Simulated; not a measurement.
Reactions of CH8BNOSi (`B[Si](C)(N)O`).

Calculated with an electronic-structure code (gas phase, PBE0-D4/def2-TZVP geometries, no zero-point term in ΔE). CCSD(T)/CBS is the MP2 limit (def2-TZVPP, def2-QZVPP) plus CCSD(T) − MP2 in def2-TZVPP, frozen cores. This one scheme is used for every species. Double bonds are as drawn, so ΔE can hold a change between cis and trans. For As, Br, Ge outer-core shells are correlated without core-valence functions, which leaves a few kJ/mol of doubt a bond. Scalar relativity is left out up to krypton. One conformer a species, not always the lowest.

(1) Order these by ΔE at CCSD(T)/CBS, lowest first. (Estimate.)
A. `B[Si](C)(N)O` + `FC/C=C/[SiH3]` → `C[Si](N)(O)[SiH3]` + `B/C=C/CF`
B. `B[Si](C)(N)O` + `C[S][AlH2]` → `B[S][AlH2]` + `C[Si](C)(N)O`
C. `B[Si](C)(N)O` + `CBS` → `BSBC` + `C[SiH](N)O`
D. `B[Si](C)(N)O` + `N=CF` → `BN=CF` + `C[SiH](N)O`
E. `B[Si](C)(N)O` + `[SiH3]C[AsH2]` → `B[AsH]C[SiH3]` + `C[SiH](N)O`
F. `B[Si](C)(N)O` + `C[SiH](O)Br` → `BO[SiH](C)Br` + `C[SiH](N)O`
G. `B[Si](C)(N)O` + `C=CCN` → `BNCC=C` + `C[SiH](N)O`
H. `B[Si](C)(N)O` + `[CH3][AlH][GeH3]` → `C[SiH](N)O` + `B[CH2][AlH][GeH3]`

Largest T1 diagnostic: 0.015, for `BN=CF`.

## Answers

(1) G (-193.8 kJ/mol), B (-181.2 kJ/mol), F (-166.9 kJ/mol), D (-140.0 kJ/mol), C (-103.1 kJ/mol), H (-72.2 kJ/mol), E (-57.1 kJ/mol), A (-49.0 kJ/mol).

Wall-clock times of runs on species here (5 to 14 atoms): PBE0-D4/def2-TZVPP single point (20 runs), 0.75 to 5.5 s each on 2 to 4 threads, plus one NVIDIA H100 GPU for 2 of the runs; CCSD(T)/def2-QZVPP single point, 5.7 min on 2 threads. They ran on various AMD EPYC, Arm Neoverse and Intel Xeon processors (where recorded). Some hosts and some GPUs were shared with other jobs. The program was a development build.
